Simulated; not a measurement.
Consider the ligand exchange at the Si–N bond: `N[SiH](F)C[SiH3]` + HCl → `F[SiH](Cl)C[SiH3]` + NH₃.

Program: an electronic-structure code. Geometries: PBE0-D4/def2-TZVP. ΔE: electronic, gas phase. CCSD(T)/CBS adds triple-zeta CCSD(T) − MP2 to the extrapolated MP2 energy (def2 sets, frozen cores). This one scheme is used for every species. Functionals use def2-TZVPP. One conformer a species, not always the lowest.

`N[SiH](F)C[SiH3]`:

Cartesian coordinates in Å:
```
N -1.372 0.953 -0.963
Si 0.137 1.303 -0.262
F 1.063 2.249 -1.174
C 1.062 -0.276 0.030
Si 0.066 -1.593 0.916
H -1.481 0.249 -1.675
H -2.102 1.644 -1.013
H -0.109 2.077 0.976
H 1.961 -0.045 0.612
H 1.408 -0.676 -0.930
H -0.618 -1.022 2.107
H -0.961 -2.160 0.003
H 0.947 -2.702 1.373
```

HCl:

```xyz
2

Cl    0.522    0.045    0.366
H    -0.522   -0.045   -0.366
```

`F[SiH](Cl)C[SiH3]`:

Cartesian coordinates in Å:
```
F -0.577 1.281 -1.837
Si 0.634 0.365 -1.353
Cl 2.365 1.311 -1.894
C 0.545 0.148 0.474
Si -1.078 -0.551 1.117
H 0.562 -0.907 -2.100
H 0.735 1.113 0.956
H 1.359 -0.525 0.767
H -2.174 0.430 0.919
H -1.414 -1.803 0.386
H -0.957 -0.863 2.565
```

NH₃:

Cartesian coordinates in Å:
```
N 0.203 -0.030 0.193
H -0.716 -0.010 0.617
H 0.307 0.829 -0.333
H 0.205 -0.790 -0.477
```

```json
{"level": "PBE-D4", "ΔE (eV)": "-0.41"}
{"level": "B2PLYP", "ΔE (eV)": "-0.38"}
{"level": "CCSD/def2-TZVPP", "ΔE (eV)": "-0.34"}
{"level": "HF/def2-QZVPP", "ΔE (eV)": "-0.39"}
```

Q: What does CCSD(T)/CBS give? (Best estimate.)

A: the program gave: -0.38 eV. The listed levels differ from it by -0.03, 0.00, 0.04, -0.01 eV.

Largest T1 diagnostic among the species: 0.011.

CCSD(T)/CBS has its own doubt, a few kJ/mol and more with outer-core shells, so smaller differences from it don't rank the levels.

Wall-clock times of runs on species here (2 to 13 atoms): PBE0-D4/def2-TZVPP single point (4 runs), 0.2 to 4.2 s each on 2 to 4 threads; PBE0-D4/def2-TZVP vibrational analysis (2 runs), 1.5 to 7.5 s each on 2 threads; PBE0-D4/def2-TZVP relaxation (4 runs), 0.65 to 55 s each on 2 to 4 threads; CCSD(T)/def2-TZVPP single point (4 runs), 0.25 s to 3.8 min each on 2 to 4 threads. They ran on various AMD EPYC and Arm Neoverse processors (where recorded). Some hosts were shared with other jobs. The program was a development build.
